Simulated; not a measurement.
Species: neutral roentgenium. Configuration: [Rn] 5f14 6d10 7s1 (a chosen configuration; the ground configuration is not known). All-electron calculation, non-relativistic Kohn-Sham, PBE, spin-polarised, spherical densities, point nucleus; open shells are filled with parallel spins first (spin-orbit coupling, left out, can overturn this in heavy ions); relativity is left out, which matters for an element this heavy. Program: a radial shooting solver on a logarithmic mesh with Libxc functionals.

Normalised radial functions P(r) = r R(r), r in bohr:

r,6p up
0.001187,0.0021
0.001648,0.0039
0.002269,0.0072
0.00315,0.0132
0.004339,0.0234
0.006023,0.0410
0.008294,0.0682
0.01151,0.1085
0.01586,0.1575
0.02201,0.2031
0.03031,0.2097
0.04208,0.1292
0.05795,-0.0540
0.08044,-0.2573
0.1108,-0.2535
0.1538,0.0816
0.2118,0.3976
0.294,0.1418
0.4049,-0.4634
0.5575,-0.4456
0.774,0.3956
1.066,1.0242
1.48,0.8913
2.038,0.4297
2.829,0.1176
3.895,0.0180
5.407,0.0012
7.447,0.0000
10.34,0.0000

6p up: eigenvalue -46.474 eV, 4 radial nodes at r = 0.0534, 0.144, 0.317, 0.675 bohr, <r> = 1.30 bohr, 90 % of the charge inside 1.86 bohr.

Cost: the run behind this took 0.54 s of wall time on one thread (processor not recorded).
